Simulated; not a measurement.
All-electron atom: Cf VI in [Rn] 5f7. Calculated with a radial shooting solver on a logarithmic mesh with Libxc functionals: Dirac Kohn-Sham, PBE, spin-unpolarised, spherical densities, finite nucleus; open shells fill j = l - 1/2 first; Fermi nuclear charge, rms radius 5.84 fm (estimated from 0.836 A^(1/3) + 0.57 fm).

Radial electron density D(r) = 4 pi r^2 rho(r):

r (bohr)   D(r) (e/bohr)
0.0005119          13.74
0.0006828          20.11
0.000918           29.29
0.001224           41.48
0.001646           57.95
0.002196           77.99
0.002928           101.2
0.003937           125.8
0.005251           146.1
0.007004           157.2
0.009416           155.4
0.01256            144.2
0.01688            137.3
0.02252            150.7
0.03004            179.7
0.04038            192.1
0.05386            169.9
0.07184            158.0
0.09658            185.1
0.1288             175.2
0.1732             125.4
0.231              134.3
0.3081             127.8
0.4142             68.42
0.5525             48.86
0.7428             40.22
0.9907             23.97
1.321              13.98
1.777              5.874
2.369              1.240
3.16              0.1028
4.249           0.002132

D(r) has 4 maxima, at r = 0.00777, 0.0385, 0.108, 0.263 bohr, and minima at 0.0165, 0.0674, 0.189 bohr, inside which lie 2.11, 10.80, 30.22 electrons.

The calculation behind this took 0.35 s of wall time on one thread (processor not recorded).
